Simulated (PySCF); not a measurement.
Bonding in (H2Al-mu-Et)2

(H2Al-mu-Et)2, C4H14Al2.
Geometry (PBE0-D3(BJ)/def2-SVP, Å), atoms numbered from 1 in this order:
```
atom  x, y, z in Å
Al1   -0.821   -1.202   -0.218
H2    -0.070   -2.588   -0.032
H3    -2.380   -1.061   -0.491
C4    -0.385   -0.073    1.576
C5    -1.090    1.045    2.358
Al6    0.094    1.156   -0.114
H7     1.557    1.695    0.180
H8    -1.141    2.098   -0.451
C9     0.314   -0.226   -1.753
C10    1.733   -0.776   -1.926
H11   -0.896   -1.015    1.873
H12    0.641   -0.231    1.953
H13   -0.600    2.025    2.227
H14   -1.092    0.840    3.440
H15   -2.132    1.166    2.025
H16   -0.401   -0.821   -2.360
H17    0.215    0.744   -2.285
H18    1.823   -1.787   -1.503
H19    2.023   -0.831   -2.987
H20    2.472   -0.143   -1.412
```

Bond orders from the PBE0/pcSseg-1 (pcSseg-2 on Al) density (PySCF). Isolated species at its PBE0-D3(BJ)/def2-SVP geometry, gas phase.

Q: Set the Mayer orders of the bonds between heavy atoms beside their lengths.

A: 
```
  bond  length (Å)  Mayer order
Al1–C4       2.164        0.464
Al1–C9       2.145        0.496
 C4–C5       1.536        1.016
C4–Al6       2.144        0.500
Al6–C9       2.155        0.471
C9–C10       1.531        1.024
```

Bonds between the same two heavy elements. Al–C: lowest Al1–C4 (0.464, 2.164 Å), highest C4–Al6 (0.500, 2.144 Å). C–C: all 2 within 0.02 of one another (1.016 to 1.024).

Q: And the bonds to hydrogen?

A: Al–H: 0.95 to 0.97 (4 bonds); C–H: 0.85 to 0.97 (10 bonds).

Q: Sum the orders of all bonds at each heavy atom with more than one neighbour.

A: Al1 2.878, C4 3.752, C5 3.862, Al6 2.886, C9 3.746, C10 3.892. Orders between atoms that aren't bonded are not in these sums.

For a closed shell the Mayer order of atoms A and B is Σ (PS)μν (PS)νμ over the basis functions μ on A and ν on B, with P the density and S the overlap matrix.

The PBE0/pcSseg-1 Al:pcSseg-2 NMR shielding run behind this (20 atoms in its input) took 44 s (wall time) on one thread of Arm Neoverse V1, with a peak memory of 1.1 GiB. The host was shared with other jobs.
